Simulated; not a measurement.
Po59+, 25 electrons, occupied as [Ar] 3d7.

All-electron calculation, non-relativistic Kohn-Sham, TPSS, spin-polarised, spherical densities, point nucleus; open shells are filled with parallel spins first (spin-orbit coupling, left out, can overturn this in heavy ions); meta-GGA in the generalised Kohn-Sham scheme; relativity is left out, which matters for an element this heavy. Program: a radial shooting solver on a logarithmic mesh with Libxc functionals.

Energy parts (eV):
total: -476995.88
kinetic: 476958.52
electron-nucleus: -1016878.19
Hartree: 69285.91
exchange-correlation: -6362.12

Orbitals (lengths in bohr, moments of r in powers of bohr; r(90%) holds 90 % of the orbital's charge):
orbital,occ.,eigenvalue (eV),r(90%),<r>
1s down,1,-86938.22,0.0320,0.01801
1s up,1,-86938.20,0.0320,0.01801
2s up,1,-17815.89,0.115,0.07533
2s down,1,-17799.15,0.115,0.07528
2p up,3,-17327.70,0.102,0.06360
2p down,3,-17315.55,0.102,0.06356
3s up,1,-6791.842,0.264,0.1824
3s down,1,-6776.306,0.264,0.1826
3p up,3,-6577.005,0.255,0.1726
3p down,3,-6559.419,0.256,0.1729
3d up,5,-6202.347,0.228,0.1492
3d down,2,-6178.728,0.228,0.1495

The highest occupied level is 3d down at -6178.7 eV. The electron density at the nucleus is 4.248e+05 e/bohr^3. Virial ratio -V/T = 2.00008.

Run time: the run behind this took 0.08 s on one thread (processor not recorded).
